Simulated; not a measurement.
Consider the redistribution: `C[S][MgH]` + `[NH2][Sn][F]` → `[F][MgH]` + `C[S][Sn][NH2]`.

Calculated with an electronic-structure code (gas phase, PBE0-D4/def2-TZVP geometries, no zero-point term in ΔE). CCSD(T)/CBS adds triple-zeta CCSD(T) − MP2 to the extrapolated MP2 energy (def2 sets, frozen cores). Functionals use def2-TZVPP. Elements past krypton have def2 core potentials. For Mg, Sn outer-core shells are correlated without core-valence functions, which leaves a few kJ/mol of doubt a bond. One conformer a species, not always the lowest.

`C[S][MgH]`:

```xyz
7

C    -0.569   -0.955    0.445
S     1.001   -0.110    0.844
Mg    1.085    1.617   -0.662
H    -0.571   -1.353   -0.570
H    -1.430   -0.302    0.583
H    -0.666   -1.792    1.136
H     1.150    2.895   -1.775
```

`[NH2][Sn][F]`:

```xyz
5

N    -0.503   -0.329    0.382
Sn    0.922    1.079    0.379
F     1.378    0.710   -1.482
H    -1.096   -0.575    1.158
H    -0.701   -0.886   -0.437
```

`[F][MgH]`:

```xyz
3

F    -1.709   -0.252   -0.132
Mg    0.023    0.003    0.002
H     1.687    0.249    0.130
```

`C[S][Sn][NH2]`:

Cartesian coordinates in Å:
```
C -0.097 1.322 -0.523
S -0.193 0.148 -1.900
Sn -0.021 -2.073 -0.915
N 0.149 -1.475 1.003
H -0.171 2.325 -0.945
H -0.922 1.180 0.176
H 0.855 1.238 0.003
H 0.153 -0.527 1.344
H 0.245 -2.137 1.757
```

(1) Is it downhill or uphill in electronic energy at CCSD(T)/CBS, and by how much? (An estimate is asked.)

(2) What do these levels give: BLYP-D4, r2SCAN-D4, PBE-QIDH, BHLYP, LC-ωPBE, CCSD(T)/def2-SVP? (An estimate is asked.)

Largest T1 diagnostic among the species: 0.017.

## Answers

(1) The program gave: Downhill: ΔE = -13.5 kcal/mol.

(2) The calculation gave: BLYP-D4 -13.4, r2SCAN-D4 -12.1, PBE-QIDH -12.7, BHLYP -10.7, LC-ωPBE -10.1, CCSD(T)/def2-SVP -15.2 kcal/mol.

At CCSD(T), def2-SVP lies −1.7 kcal/mol from the extrapolated value and def2-TZVPP +0.6 kcal/mol. In def2-TZVPP, CCSD(T) changes the Hartree–Fock value by −4.2 kcal/mol (the triples alone add −0.6 kcal/mol) and MP2 changes it by −5.9 kcal/mol.

Wall times of runs on species here (3 to 9 atoms): BLYP-D4/def2-TZVPP single point (4 runs), 0.4 to 1.9 s each; CCSD(T)/def2-SVP single point (4 runs), 0.3 to 4.1 s each; LC-wPBE/def2-TZVPP single point (2 runs), 1.8 to 2.1 s each; r2SCAN-D4/def2-TZVPP single point (4 runs), 0.85 to 4.2 s each; PBE0-D4/def2-TZVP relaxation (4 runs), 2.3 to 25 s each; PBE0-D4/def2-TZVP vibrational analysis (4 runs), 5.5 s to 1.8 min each. They ran on 2 to 4 threads of AMD EPYC 7R13 or Arm Neoverse V2 (where recorded). Some hosts were shared with other jobs. The program was a development build.
